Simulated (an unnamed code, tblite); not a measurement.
Isomers of Zn5Cl6O2 (singlet), found by a short tight-binding search and relaxed with PBE-D4/def2-SVP in the unnamed code.

The xTB rows come from tblite.

Other spin states weren't relaxed.

A:

Cartesian coordinates in Å:
```
Zn 1.4238 -2.7423 -1.8594
Zn 0.0611 2.5133 0.8484
Zn 2.0064 0.0611 -1.2859
Zn -0.6829 -0.8013 0.1948
Zn -2.5417 0.6966 1.8560
O -0.9139 0.9443 0.9183
O 0.7357 -1.2790 -0.8795
Cl 1.0975 -4.7797 -2.3499
Cl 0.1076 4.5182 1.5612
Cl -4.0020 1.6511 3.0651
Cl -2.5839 -1.6299 1.1271
Cl 2.0387 2.1532 -0.5901
Cl 3.2535 -1.3055 -2.6062
```

B:

Cartesian coordinates in Å:
```
Zn -1.024 0.828 1.158
Zn 1.610 0.908 -0.433
Zn -1.949 1.377 -1.729
Zn 1.401 -1.954 1.220
Zn -0.956 -1.369 -0.475
O -2.087 0.104 -0.374
O 0.555 -0.409 0.499
Cl -2.453 2.135 -3.636
Cl 3.549 0.780 -1.289
Cl -1.302 1.236 3.231
Cl 2.839 -2.817 2.504
Cl -0.130 -3.394 -0.188
Cl -0.054 2.576 -0.487
```

Problem. Estimate which lies lowest at each level, and how far above it the others are (kcal/mol).

Solution. 
```json
{"level": "GFN1-xTB", "A": "0.0", "B": "11.5"}
{"level": "GFN2-xTB", "A": "0.0", "B": "10.0"}
{"level": "PBE-D4/def2-SVP", "A": "0.0", "B": "5.3"}
{"level": "r2SCAN-D4/def2-SVP", "A": "0.0", "B": "7.0"}
{"level": "PBE0-D4/def2-SVP", "A": "0.0", "B": "8.2"}
```
Point groups (tolerance 0.1 Å): A not assigned, B not assigned. Lower isomers may exist.

Cost (inputs of 13 atoms), wall time on Intel Xeon at 2.5 GHz: PBE0-D4/def2-SVP single point in the unnamed code (2 runs), 25 to 37 s each on 6 threads. Each time covers all that its run computed. The hosts were shared, and the unnamed code was a development build.
